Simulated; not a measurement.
Consider the ligand exchange at the Si–O bond: `CO[SiH2]CCl` + HCl → `ClC[SiH2]Cl` + CH₃OH.

Gas-phase electronic energies from the program, PBE0-D4/def2-TZVP geometries. CCSD(T)/CBS adds triple-zeta CCSD(T) − MP2 to the extrapolated MP2 energy (def2 sets, frozen cores). This one scheme is used for every species. Functionals use def2-TZVPP. B3LYP here is the variant with VWN-RPA as its local correlation; programs differ in this. HSE06 is defined as in plane-wave codes. Each species was taken in one conformer, which may not be the lowest.

Task: Is it downhill or uphill in electronic energy at CCSD(T)/CBS, and by how much? (Best estimate.)

Result: Computed: Downhill: ΔE = -4.7 kJ/mol.

Task: What do these levels give: revPBE-D4, B97M-V, HSE06-D4, ωB97M-V, PBE-QIDH, r2SCAN, B3LYP, RPA@PBE/def2-TZVPP, HF/def2-TZVPP, MP2/def2-TZVPP, SCS-MP2/def2-TZVPP, HF/def2-QZVPP? (An estimate is asked.)

Result: Computed: revPBE-D4 -10.7, B97M-V -4.3, HSE06-D4 -11.6, ωB97M-V -5.2, PBE-QIDH -9.4, r2SCAN -8.3, B3LYP -6.8, RPA@PBE/def2-TZVPP 1.7, HF/def2-TZVPP -3.5, MP2/def2-TZVPP -3.9, SCS-MP2/def2-TZVPP -1.9, HF/def2-QZVPP -2.7 kJ/mol.

Largest T1 diagnostic among the species: 0.010.

Leaving LDA and LC-ωPBE aside and taking each functional with its dispersion term where it has one, the values, not all of them listed here, spread over 13.4 kJ/mol, from PBE-D4 to CAM-B3LYP-D4. LDA lies +10.2 kJ/mol from PBE without D4. The D4 term adds +5.2 kJ/mol with B3LYP and +3.2 kJ/mol with PBE0; it sums over pairs of atoms, weighted by their polarisabilities, and B3LYP, whose exchange is more repulsive, gets the larger term.

Wall-clock times of runs on species here (2 to 12 atoms): revPBE-D4/def2-TZVPP single point (4 runs), 0.2 to 4.1 s each; B3LYP-D4/def2-TZVPP single point (4 runs), 0.25 to 11 s each; PBE0-D4/def2-TZVP relaxation (4 runs), 0.65 to 47 s each; PBE0-D4/def2-TZVP vibrational analysis (4 runs), 1.5 s to 4 min each. They ran on 2 to 4 threads of Arm Neoverse V2 or Intel Xeon Platinum 8259CL (where recorded). Some hosts were shared with other jobs. The program was a development build.
